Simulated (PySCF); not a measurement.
Structure problem from calculated spectra and properties.

Elements present: C, Ga, H and N. Monoisotopic mass: 145.0382 u.

- Couplings: largest of the computed one-bond spin–spin couplings (means over like bonds): 13C–1H +130.9 (×3), 13C–1H +115.5 (×9), 15N–1H -64.0 (×2), 15N–13C -3.1 Hz [PBE/pcJ-1 (pcSseg-1 on Ga), spin–dipole term left out for some pairs]
- NMR, other nuclei: isotropic shieldings of nuclei other than C and H, by class: 214 (1 N), 1295 (1 Ga) ppm [GIAO B3LYP/pcSseg-1 (pcSseg-2 on Ga)]
- Dipole: 4.45 D [wB97X-D/def2-SVPD]
- Polarisability: 90.7 au [wB97X-D/def2-SVPD]
- Rotational structure: rotational constants A, B, C: 2.515, 1.650, 1.638 GHz [PBE0-D3(BJ)/def2-SVP]
- XPS: C1s 288.9 (×3), C1s 292.3, N1s 406.5 eV [ΔSCF SCAN, pcX-2 on the ionised atom, pcseg-1 elsewhere, spin-free X2C]
- 13C NMR: chemical shifts (computed TMS as zero) by class: 29.0 (1 C), -9.2 (3 C) ppm [GIAO B3LYP/pcSseg-1 (pcSseg-2 on Ga)]

Gas-phase values; electronic properties from PySCF, density fitting. Levels stand in brackets. Isolated species at its PBE0-D3(BJ)/def2-SVP geometry, gas phase. Relativistic effects, spin–orbit coupling among them, are left out (core-ionisation runs apart) although an element past zinc is present. NMR classes are plain means over equivalent atoms (diastereotopic ones count apart unless rotation or inversion swaps them), as if these changed places fast.

Task: Which formula fits the mass and the elements?

Result: C4H14GaN (calculated 145.0382). No other formula that holds each of these elements comes within 0.0003 u with a fitting electron parity and a possible valence count.

Task: Propose a structure and show how it fits.

Result: 4 carbons fall into 2 classes; from least to most shielded: carbon bonded to N and 3 H (29.0 ppm), carbon bonded to Ga and 3 H (-9.2 ppm, 3 C). The other shieldings belong to: 214 ppm, nitrogen bonded to C, Ga and 2 H; 1295 ppm, gallium bonded to 3 C and N. The couplings run between: +130.9 Hz, carbon bonded to N and 3 H and its hydrogen (with 2 like pairs); +115.5 Hz, carbon bonded to Ga and 3 H and its hydrogen (with 8 like pairs); -64.0 Hz, nitrogen bonded to C, Ga and 2 H and its hydrogen (with 1 like pair); -3.1 Hz, nitrogen bonded to C, Ga and 2 H and carbon bonded to N and 3 H. The core levels belong to: C1s 288.9 eV, carbon bonded to Ga and 3 H; C1s 292.3 eV, carbon bonded to N and 3 H; N1s 406.5 eV, nitrogen bonded to C, Ga and 2 H. One atom of each topological class was ionised and stands for its class. No core level of Ga was computed. By its constants the optimised geometry is a nearly prolate symmetric top. Structure: Ga(NH2Me)Me3, `C[NH2]->[Ga]([CH3])([CH3])[CH3]`. Computed isomers that give other values at the same levels: `CC[N+](C)(C)[GaH3-]` (rotational constant A: 2.715 GHz; this holds for the one conformer computed); `CCC[N@H+](C)[GaH3-]` (rotational constant A: 3.043 GHz; this holds for the one conformer computed); `[H][Ga]([H])([H])<-[NH2]C(C)(C)C` (13C chemical shifts (computed TMS as zero) by class: 51.7 (1 C), 32.0 (3 C) ppm). The assignments are read from this structure; whether some other isomer fits the data as well wasn't checked. NMR values of atoms bound to Ga lack the spin–orbit term that these neighbours bring.

Run times: 8 timed runs behind this (inputs of 20 atoms) needed 33 s to 3.4 min of wall time each (median 91 s), on one thread of various Arm Neoverse and Intel Xeon processors (where recorded). For example: B3LYP/pcSseg-1 Ga:pcSseg-2 NMR shielding (2 runs), 33 to 96 s each; PBE/pcJ-1 Ga:pcSseg-1 indirect spin-spin coupling, 71 s; TDDFT wB97X-D/def2-SVPD, 87 s; PBE0-D3(BJ)/def2-SVP geometry optimisation (3 runs), 1.7 to 3.4 min each. This isn't a like-for-like benchmark. Some hosts were shared with other jobs.
